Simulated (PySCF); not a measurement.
Intended: Cl$_{2}$Se, charge +1, doublet, geometry from GFN2-xTB (a state made from the parent by changing its charge; the spin is typed, not shown lowest), CAMB3LYP/6-31G, TDA in PySCF.

Input for PySCF:
```python
from pyscf import gto, scf, dft, tdscf

mol = gto.M(
    atom='''
Se    0.03538264   -0.02905562    0.64436848
Cl    1.02166988    1.28632359   -0.64571958
Cl   -1.09243515   -1.22821235   -0.64301737
''',
    basis='6-31g',
    charge=1,
    spin=1,
    verbose=4,
)

mf = dft.UKS(mol)
mf.xc = 'camb3lyp'
mf.kernel()
td = mf.TDA()
td.nstates = 5
td.analyze()
td.kernel()
```

The log (banner, timings and long lists left out):

```
DIIS = <class 'pyscf.scf.diis.CDIIS'>
diis_start_cycle = 1
diis_space = 8
diis_damp = 0
SCF conv_tol = 1e-09
SCF conv_tol_grad = None
SCF max_cycles = 50
direct_scf = True
direct_scf_tol = 1e-13
number electrons alpha = 34  beta = 33
XC library pyscf.dft.libxc version 7.1.2
    S. Lehtola, C. Steigemann, M. J. T. Oliveira, and M. A. L. Marques,  SoftwareX 7, 1–5 (2018)
XC functionals = camb3lyp
    T. Yanai, D. P. Tew, and N. C. Handy,  Chem. Phys. Lett. 393, 51 (2004)
radial grids:
    Treutler-Ahlrichs [JCP 102, 346 (1995); DOI:10.1063/1.469408] (M4) radial grids

becke partition: Becke, JCP 88, 2547 (1988); DOI:10.1063/1.454033
pruning grids: <function nwchem_prune>
grids dens level: 3
symmetrized grids: False
atomic radii adjust function: <function treutler_atomic_radii_adjust>
small_rho_cutoff = 0
Set gradient conv threshold to 3.16228e-05
tot grids = 58184
init E= -3321.15132383212

cycle= 1 E= -3321.15791917859  delta_E= -0.0066  |g|= 0.319  |ddm|= 1.69
cycle= 2 E= -3321.15519129988  delta_E= 0.00273  |g|= 0.387  |ddm|= 1.23
cycle= 3 E= -3321.25634078793  delta_E= -0.101  |g|= 0.0496  |ddm|= 0.615
cycle= 4 E= -3321.25732225785  delta_E= -0.000981  |g|= 0.00421  |ddm|= 0.0656
cycle= 5 E= -3321.257357013  delta_E= -3.48e-05  |g|= 0.00137  |ddm|= 0.0149
cycle= 6 E= -3321.25736319927  delta_E= -6.19e-06  |g|= 0.000852  |ddm|= 0.00573
cycle= 7 E= -3321.25736516775  delta_E= -1.97e-06  |g|= 0.000327  |ddm|= 0.00344
cycle= 8 E= -3321.25736564567  delta_E= -4.78e-07  |g|= 8.64e-05  |ddm|= 0.00229
cycle= 9 E= -3321.25736567883  delta_E= -3.32e-08  |g|= 2.54e-05  |ddm|= 0.000657
cycle= 10 E= -3321.25736568224  delta_E= -3.4e-09  |g|= 7.99e-06  |ddm|= 0.000221
cycle= 11 E= -3321.25736568252  delta_E= -2.87e-10  |g|= 2.04e-06  |ddm|= 7.05e-05
Extra cycle  E= -3321.25736568251  delta_E= 1.41e-11  |g|= 2.23e-06  |ddm|= 7.67e-06
converged SCF energy = -3321.25736568251  <S^2> = 0.75160847  2S+1 = 2.0016078
Traceback (most recent call last):
  File "input.py", line 20, in <module>
  File "site-packages/pyscf/tdscf/uhf.py", line 573, in analyze
TypeError: unsupported operand type(s) for *: 'NoneType' and 'float'
```

Task: Find the mistake and give the fix.

Result: td.analyze() was called ahead of td.kernel(). The run stops with an error: `TypeError: unsupported operand type(s) for *: 'NoneType' and 'float'`. Mend: kernel first.
```diff
 td.nstates = 5
+td.kernel()
 td.analyze()
-td.kernel()
```
The mended run converges to -3321.25737 Eh.
